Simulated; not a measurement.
Calculated with an electronic-structure code (gas phase, PBE0-D4/def2-TZVP geometries, no zero-point term in ΔE). CBS: MP2 limit from def2 TZ/QZ plus the TZ coupled-cluster correction, frozen cores. Functionals use def2-TZVPP. Scalar relativity is left out up to krypton. Each species was taken in one conformer, which may not be the lowest.

Reaction (redistribution): `C[S][Zn][S]C` + `[NH2][Al]([F])[F]` → `C[S][Zn][F]` + `C[S][Al]([NH2])[F]`

Is it downhill or uphill in electronic energy at CCSD(T)/CBS, and by how much? (Best estimate.)

Computed: Uphill: ΔE = +91.8 kJ/mol.

What do these levels give: PBE-D4, r2SCAN-D4, ωB97X-V, r2SCAN, HF/def2-TZVPP, CCSD/def2-TZVPP? (Best estimate.)

The program gave: PBE-D4 84.7, r2SCAN-D4 89.8, ωB97X-V 85.5, r2SCAN 89.8, HF/def2-TZVPP 94.0, CCSD/def2-TZVPP 93.2 kJ/mol.

Largest T1 diagnostic among the species: 0.015.

From PBE to PBE0 (25 % exact exchange), in def2-TZVPP and without D4, ΔE moves by +3.9 kJ/mol.

Wall-clock times of runs on species here: CCSD(T)/def2-TZVPP single point (2 runs), 19 s to 2.1 min each. They ran on 4 threads of Arm Neoverse V1 or Arm Neoverse V2. Shared hosts; development build.
